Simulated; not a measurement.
## Cost against result

Saddle point of CH14ClFSi4, closed shell (CH₁₂Si₄ ([CH3][Si]([SiH3])([SiH3])[SiH3]) + HCl + HF → CH₁₀Si₃ ([CH3][SiH]([SiH3])[SiH3]) + SiH₃F ([F][SiH3]) + HCl; bonds formed: Si1–H8, Si2–F9; bonds broken: Si1–Si2, H8–F9), PBE0-D4/def2-TZVP structure:

Si1  (-0.452, -0.051, -0.333)
Si2  (2.087, -0.344, -0.077)
Si3  (-1.990, -0.201, 1.435)
Si4  (-0.681, -1.890, -1.763)
C5  (-0.457, 1.627, -1.170)
H6  (1.335, 1.428, 2.434)
Cl7  (1.043, 2.704, 2.463)
H8  (0.715, -0.188, 0.952)
F9  (1.517, -0.215, 1.992)
H10  (2.607, -1.677, 0.275)
H11  (1.945, -0.356, -1.575)
H12  (2.888, 0.859, 0.214)
H13  (-3.356, -0.042, 0.865)
H14  (-1.872, -1.550, 2.047)
H15  (-1.740, 0.852, 2.450)
H16  (-2.113, -2.281, -1.861)
H17  (0.096, -3.034, -1.220)
H18  (-0.175, -1.540, -3.116)
H19  (-1.445, 1.825, -1.594)
H20  (0.277, 1.666, -1.977)
H21  (-0.228, 2.409, -0.442)
(Å)

Barriers are electronic and count from the start structure reached by relaxing down the imaginary mode.

Program: an electronic-structure code. Basis: as named in each row. Cores are frozen in the correlated methods. B3LYP uses VWN-RPA correlation. Extrapolation: Hartree–Fock as exp(−7.88 √X), correlation as X^−2.97.

Times are rough, for one single point on 4 threads of a shared host (AMD EPYC 7R13), with one NVIDIA H100 (or a share of it) where marked.

The estimate by CCSD(T) at an estimated basis limit (MP2 extrapolated from triple and quadruple zeta, plus CCSD(T) − MP2 in triple zeta) is 154.5 kJ/mol.

| method | basis | time (s) | barrier (kJ/mol) | method less estimate |
| --- | --- | --- | --- | --- |
| HF | STO-3G | under 1 | 441.1 | 286.6 |
| PBE-D4 | STO-3G | under 1 | 151.4 | -3.1 |
| SPW92 | def2-SVP | 1 | 86.9 | -67.6 |
| B3LYP-D4 | 6-31G | 2 | 164.2 | 9.7 |
| PBE-D4 | def2-SVP | 2 | 114.3 | -40.2 |
| PBE0-D4 | def2-SVP | 4 | 142.3 | -12.2 |
| CCSD(T) | def2-SVP | 5 (H100) | 177.2 | 22.7 |
| r2SCAN-D4 | def2-TZVPP | 5 (H100) | 126.9 | -27.6 |
| PBE-D4 | def2-TZVPP | 6 (H100) | 118.2 | -36.3 |
| BLYP-D4 | def2-TZVPP | 6 (H100) | 125.8 | -28.7 |
| B3LYP-D4 | def2-TZVPP | 6 (H100) | 144.1 | -10.4 |
| CAM-B3LYP-D4 | def2-TZVPP | 6 (H100) | 147.4 | -7.1 |
| SPW92 | def2-TZVPP | 8 (H100) | 90.4 | -64.1 |
| r2SCAN0-D4 | def2-TZVPP | 8 (H100) | 146.0 | -8.5 |
| wB97X-V | def2-TZVPP | 8 (H100) | 150.1 | -4.4 |
| RPA on PBE | def2-TZVPP | 8 (H100) | 156.4 | 1.9 |
| B97M-V | def2-TZVPP | 10 (H100) | 146.2 | -8.3 |
| B2PLYP | def2-TZVPP | 10 (H100) | 151.1 | -3.4 |
| PBE0-D4 | def2-TZVPP | 10 (H100) | 141.9 | -12.6 |
| PBE-QIDH | def2-TZVPP | 10 (H100) | 154.5 | 0.0 |
| BHLYP-D4 | def2-TZVPP | 11 (H100) | 168.7 | 14.2 |
| wB97M-V | def2-TZVPP | 11 (H100) | 144.4 | -10.1 |
| wB97M-V | def2-SVP | 12 | 145.8 | -8.7 |
| MP2 | def2-QZVPP | 16 (H100) | 147.8 | -6.7 |
| CCSD(T) | def2-TZVPP | 48 (H100) | 160.6 | 6.1 |

All methods are single points on the PBE0-D4 structures.

No T1 diagnostic of these runs exceeds 0.014.

Labels in which every atom is bracketed show which atoms are joined, not bond orders.
